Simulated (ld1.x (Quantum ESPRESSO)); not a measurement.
**Pseudopotential generation for protactinium (Pa): TM, BP86, scalar-relativistic.**

Input for ld1.x (Quantum ESPRESSO) 7.5:

```
&input
   title='Pa', zed=91., rel=1, dft='BP', iswitch=3,
   config='[Rn] 5f2 6d1 7s2 7p0',
   nld=4, rlderiv=4.45, eminld=-5.0, emaxld=5.0, deld=0.02
 /
 &inputp
   pseudotype=2, tm=.true., lloc=-1, rcloc=1.35,
   nlcc=.false.,
   file_pseudopw='Pa.UPF', file_wfcaegen='ae.wfc', file_wfcncgen='nc.wfc', file_beta='beta', file_chi='chi'
 /
4
6S  1  0   2.00   0.00  2.75  2.75  0.0
6P  2  1   6.00   0.00  0.85  0.85  0.0
6D  3  2   1.00   0.00  4.10  4.10  0.0
5F  4  3   2.00   0.00  1.35  1.35  0.0
 &test
   configts(1)='5f2 6s2 6p6 6d1 7s2 7p0'
 /
```

Command:

```bash
ld1.x < Pa.in > Pa.out
```

The program printed (shortened: banner, matrices, multipoles, cross overlaps and the repeated all-electron block are left out):

```
[... start of the log left out ...]

      Wfc   6P  rcut= 0.851  Using Troullier-Martins method

      Wfc   6D  rcut= 4.113  Using Troullier-Martins method

      Wfc   5F  rcut= 1.335  Using Troullier-Martins method

       Warning: n=2, l=1 expected 0 nodes, found 1
       Setting wfc to zero for this iteration
       (This warning will only be printed once per wavefunction)

       Warning: n=2, l=0 expected 1 nodes, found 2
       Setting wfc to zero for this iteration
       (This warning will only be printed once per wavefunction)

     ------------------- End of pseudopotential generation -------------------

     Computing logarithmic derivative in   4.46117

       Warning: n=1, l=0 expected 0 nodes, found 1
       Setting wfc to zero for this iteration
       (This warning will only be printed once per wavefunction)

       Warning: n=3, l=2 expected 0 nodes, found 1
       Setting wfc to zero for this iteration
       (This warning will only be printed once per wavefunction)

     [... 2 repeated lines left out ...]
       (This warning will only be printed once per wavefunction)

 %%%%%%%%%%%%%%%%%%%%%%%%%%%%%%%%%%%%%%%%%%%%%%%%%%%%%%%%%%%%%%%%%%%%%%%%%%%%%%
     Error in routine run_pseudo (1):
     Errors in PS-KS equation
 %%%%%%%%%%%%%%%%%%%%%%%%%%%%%%%%%%%%%%%%%%%%%%%%%%%%%%%%%%%%%%%%%%%%%%%%%%%%%%

     stopping ...
```

The run stopped because the pseudo-atom solver did not find the valence states with the expected number of nodes, which is the usual sign of a ghost state.

The run took about 2.1 s on one core of a shared server CPU.
